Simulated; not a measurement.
All-electron atom: Rh3+ in [Kr] 4d6 (the NIST ground configuration). Calculated with a radial shooting solver on a logarithmic mesh with Libxc functionals: scalar-relativistic Kohn-Sham, SCAN, spin-polarised, spherical densities, finite nucleus; open shells are filled with parallel spins first (spin-orbit coupling, left out, can overturn this in heavy ions); meta-GGA in the generalised Kohn-Sham scheme; Fermi nuclear charge, rms radius 4.4945 fm.

Local quantities along the radius. ELF = 1/(1 + alpha^2) is the electron localisation function; alpha = (tau - tau_W)/tau_unif compares the Pauli kinetic energy density with that of the uniform gas (summed over spins). tau is taken from the large components.

```
   r/bohr * ELF (the largest magnitude, 0.999, reaches the edge; | marks zero)
 0.001957 |                                                      *
 0.002261 |                                                      *
 0.002611 |                                                      *
 0.002991 |                                                      *
 0.003454 |                                                      *
 0.003989 |                                                      *
  0.00457 |                                                      *
 0.005278 |                                                      *
 0.006047 |                                                      *
 0.006984 |                                                      *
 0.008066 |                                                      *
 0.009241 |                                                      *
  0.01067 |                                                      *
  0.01232 |                                                      *
  0.01412 |                                                     *
  0.01631 |                                                     *
  0.01868 |                                                    *
  0.02158 |                                                   *
  0.02492 |                                                *
  0.02855 |                                          *
  0.03297 |                                 *
  0.03777 |                        *
  0.04362 |                  *
  0.05038 |                *
  0.05772 |                   *
  0.06666 |                         *
  0.07698 |                                 *
   0.0882 |                                       *
   0.1019 |                                         *
   0.1167 |                                        *
   0.1348 |                                  *
   0.1557 |                        *
   0.1783 |                 *
   0.2059 |                *
   0.2378 |                       *
   0.2725 |                                 *
   0.3147 |                                        *
   0.3605 |                                          *
   0.4164 |                                       *
   0.4809 |                              *
   0.5509 |                *
   0.6363 |         *
    0.729 |               *
   0.8419 |                               *
   0.9722 |                                        *
    1.114 |                                          *
    1.286 |                                       *
    1.486 |                                *
    1.702 |                        *
    1.966 |              *
    2.252 |       *
    2.601 |  *
    3.004 |*
    3.441 *
    3.974 *
     4.59 *
    5.259 *
```

On this mesh the ELF has minima near r = 0.050, 0.21, 0.64 bohr, which separate the shells, and maxima near 0.10 (0.77), 0.36 (0.78), 1.1 (0.78).

The calculation behind this needed 0.24 s (wall time) on one thread (processor not recorded).
